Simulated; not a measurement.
Problem. Species: Lr90+. Configuration: [Ne] 3s2 3p1. Method: Dirac Kohn-Sham, PBEsol, spin-unpolarised, spherical densities, finite nucleus; open shells fill j = l - 1/2 first; Fermi nuclear charge, rms radius 5.95 fm (estimated from 0.836 A^(1/3) + 0.57 fm); computed with a radial shooting solver on a logarithmic mesh with Libxc functionals. Some entries of the table are withheld. Estimate them.

orbital  occ.  eigenvalue (hartree)  <1/r> (bohr^-1)
1s1/2       2             -5985.642            152.6
2s1/2       2             -1438.528              (1)
2p1/2       2             -1410.673            40.25
2p3/2       4             -1153.668            26.35
3s1/2       2                   (2)            15.48
3p1/2       1             -570.4195              (3)
3p3/2       0             -499.1556              (4)

Solution. 
(1) 2s1/2 <1/r> (bohr^-1): 40.17
(2) 3s1/2 eigenvalue (hartree): -580.5085
(3) 3p1/2 <1/r> (bohr^-1): 15.43
(4) 3p3/2 <1/r> (bohr^-1): 11.56

Cost: the calculation behind this took 0.05 s on one thread (processor not recorded).
